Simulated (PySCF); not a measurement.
NICS in isomers of C8H9NO.

Probes without a nucleus sit at each ring's centroid and 1 Å off its mean plane on both sides; NICS is minus the shielding there, NICSzz its component along the normal. Level: GIAO PBE0/pcSseg-1 (PySCF, non-relativistic, gas phase) on the GFN2-xTB geometries, one conformer each. Atom numbers follow the mapped SMILES.

**Question.** Order these rings by mean NICS(1)zz, lowest (most negative) first (ppm).
A. ring C3–C4–C5–C6–C7–C10 in `[H]/[N:9]=[CH:8]/[c:7]1[cH:6][cH:5][cH:4][c:3]([O:2][CH3:1])[cH:10]1`
B. ring C2–C3–C4–C5 in `[CH2:1]=[C:2]1[CH:3]=[CH:4]/[C:5]1=[CH:6]/[NH:7][C:8]([CH3:9])=[O:10]`
C. ring C5–C6–C7–C8–C9 in `[N:1]#[C:2][C@@H:3]1[CH2:4][C@H:5]2[CH2:6][CH2:7][C@@H:8]1[C:9]2=[O:10]`
D. ring C4–C5–C6–N7–C9–C10 in `[CH2:1]=[CH:2][CH2:3][c:4]1[cH:5][cH:6][n+:7]([O-:8])[cH:9][cH:10]1`

**Answer.** A (-25.6), D (-20.6), C (-5.3), B (5.8).

```json
{"SMILES": "[H]/N=C/c1cccc(OC)c1", "ring": "6-membered carbocycle; formal bonds all aromatic", "NICS(0)": "-8.6", "NICS(1)": "-10.7", "NICS(1)zz": "-25.6", "HOMA": "0.99", "rms pucker (Å)": "0.00", "ring atoms with four or more neighbours": "0"}
{"SMILES": "C=CCc1cc[n+]([O-])cc1", "ring": "6-membered ring with N; formal bonds all aromatic", "NICS(0)": "-6.5", "NICS(1)": "-8.5", "NICS(1)zz": "-20.6", "HOMA": "0.97", "rms pucker (Å)": "0.00", "ring atoms with four or more neighbours": "0"}
{"SMILES": "N#C[C@@H]1C[C@H]2CC[C@@H]1C2=O", "ring": "5-membered carbocycle; formal bonds all single", "NICS(0)": "-4.5", "NICS(1)": "-4.6", "NICS(1)zz": "-5.3", "HOMA": "–", "rms pucker (Å)": "0.26", "ring atoms with four or more neighbours": "4"}
{"SMILES": "C=C1C=C/C1=C/NC(C)=O", "ring": "4-membered carbocycle; formal bonds 1 double, 3 single", "NICS(0)": "4.9", "NICS(1)": "-1.5", "NICS(1)zz": "5.8", "HOMA": "-0.73", "rms pucker (Å)": "0.00", "ring atoms with four or more neighbours": "0"}
```

NICS(0) gives the same order. The isotropic NICS(1) gives the same order. HOMA uses Krygowski's 1993 parameters; it is left out where a ring has a four-coordinate atom, a triple bond, no multiple bond or a kind of bond without parameters. NICS(1) and NICS(1)zz are means over the two faces.

Cost: 4 timed runs behind this (PBE0/pcSseg-1 NMR shielding; inputs of 19 atoms) needed 30 s to 2 min of wall time each, on one thread of various AMD EPYC, Arm Neoverse and Intel Xeon processors (where recorded). Some hosts were shared with other jobs.
